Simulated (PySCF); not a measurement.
## How exact exchange moves a shielding

Molecule: SMILES [SiH3][O][GaH][O][SiH3], GaH7O2Si2.

Geometry:
```tsv
atom	x (Å)	y (Å)	z (Å)
Si1	-2.025	0.254	-0.396
O2	-1.593	-0.046	1.174
Ga3	-0.197	-0.375	2.221
O4	1.384	-0.357	1.416
Si5	2.149	-0.045	-0.018
H6	-1.808	-0.954	-1.250
H7	-1.229	1.386	-0.967
H8	-3.472	0.619	-0.434
H9	-0.349	-0.659	3.727
H10	3.351	-0.922	-0.132
H11	1.246	-0.313	-1.182
H12	2.583	1.384	-0.076
```

GIAO shieldings (ppm, equivalent atoms averaged) in PySCF on the PBE0-D3(BJ)/def2-SVP geometry, basis pcSseg-1, gas phase, non-relativistic:

```csv
functional,exact exchange (%),σ(Si1/Si5),σ(O2/O4),σ(Ga3)
BLYP,0,365.2,241.5,1447.0
BP86,0,368.3,248.9,1444.4
PBE,0,369.2,249.8,1452.4
PBE0,25,385.7,273.6,1516.0
mPW1PW91,25,384.6,273.3,1513.4
BHandHLYP,50,398.1,285.6,1573.0
HF,100,435.0,316.4,1698.2
```

Question: Fit each shielding as a line in the percentage of exact exchange.

Answer: σ(Si1/Si5) = 367.6 + 0.67 x (rms 1.7 ppm); σ(O2/O4) = 249.9 + 0.70 x (rms 4.7 ppm); σ(Ga3) = 1449.2 + 2.50 x (rms 3.0 ppm). The functionals also differ in their semilocal parts, which the line can't hold; Hartree–Fock has no correlation at all.

Question: What does the line predict for B3LYP (20 %), and what does the run give?

Answer: σ(Si1/Si5): 381.0 predicted, 377.9 computed; σ(O2/O4): 263.9 predicted, 261.7 computed; σ(Ga3): 1499.2 predicted, 1496.1 computed ppm.

Run times: 8 timed runs behind this (inputs of 12 atoms) needed 9.2 to 20 s of wall time each (median 14 s), on one thread of Arm Neoverse V2. For example: HF/pcSseg-1 NMR shielding, 9.2 s; PBE0/pcSseg-1 NMR shielding, 13 s; BHandHLYP/pcSseg-1 NMR shielding, 13 s; B3LYP/pcSseg-1 NMR shielding, 15 s; BLYP/pcSseg-1 NMR shielding, 20 s; BP86/pcSseg-1 NMR shielding, 20 s. Each time covers all that its run computed. The hosts were shared with other jobs.
